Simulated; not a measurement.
The oxygen ion O3+, configuration [He] 2s2 2p1. Calculated with a radial shooting solver on a logarithmic mesh with Libxc functionals: Dirac Kohn-Sham, OLYP, spin-unpolarised, spherical densities, finite nucleus; open shells fill j = l - 1/2 first; Fermi nuclear charge, rms radius 2.6991 fm.

Normalised radial functions P(r) = r R(r) (large component), r in bohr:

r         1s1/2    2s1/2
0.01397  0.5419   0.1465
0.01706  0.6455   0.1744
0.02083  0.7648   0.2065
0.02525  0.8944   0.2411
0.03083  1.0445   0.2809
0.03766  1.2080   0.3238
0.046    1.3806   0.3681
0.05618  1.5553   0.4113
0.06862  1.7217   0.4495
0.08382  1.8660   0.4772
0.1024   1.9710   0.4873
0.125    2.0183   0.4711
0.1527   1.9904   0.4193
0.1865   1.8756   0.3229
0.2278   1.6726   0.1763
0.2761   1.4078  -0.0118
0.3372   1.0881  -0.2481
0.4118   0.7643  -0.5056
0.503    0.4800  -0.7542
0.6144   0.2631  -0.9520
0.7504   0.1221  -1.0565
0.9166   0.0463  -1.0396
1.119    0.0137  -0.9017
1.367    0.0030  -0.6816
1.67     0.0005  -0.4450
2.04     0.0000  -0.2476
2.491    0.0000  -0.1130
3.043    0.0000  -0.0397

1s1/2: eigenvalue -587.37 eV, 0 radial nodes, <r> = 0.199 bohr, 90 % of the charge inside 0.355 bohr. 2s1/2: eigenvalue -79.698 eV, 1 radial node at r = 0.273 bohr, <r> = 0.977 bohr, 90 % of the charge inside 1.51 bohr.

Cost: the run behind this took 0.03 s (wall time) on one thread (processor not recorded).
